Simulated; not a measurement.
The gradient vanishes at this geometry of C2H4OSi (point group Cs).

```xyz
8

C      1.6364     0.1428    -0.1217
Si    -1.4410     0.0734     0.2019
O     -0.4600    -1.1538    -0.4964
C      0.3237    -0.0548    -0.0636
H      2.3031    -0.6053    -0.5553
H      2.0644     1.0645     0.2677
H     -2.3428     0.7982    -0.7326
H     -2.0838    -0.2650     1.4998
```
Charge 0, spin multiplicity 1.

**Question.** A frequency calculation with PBE/def2-TZVP, restricted as run follows. What does it show?

**Answer.** Minimum. Harmonic wavenumbers (cm⁻¹): 283, 319, 537, 582, 636, 663, 704, 740, 792, 882, 949, 1074 (the lowest ones). Another start of this set ends 18.6 kcal/mol lower at this level (bonds 1 C–C, 3 C–H, 1 C–Si, 1 H–O, 1 O–Si; Cs).
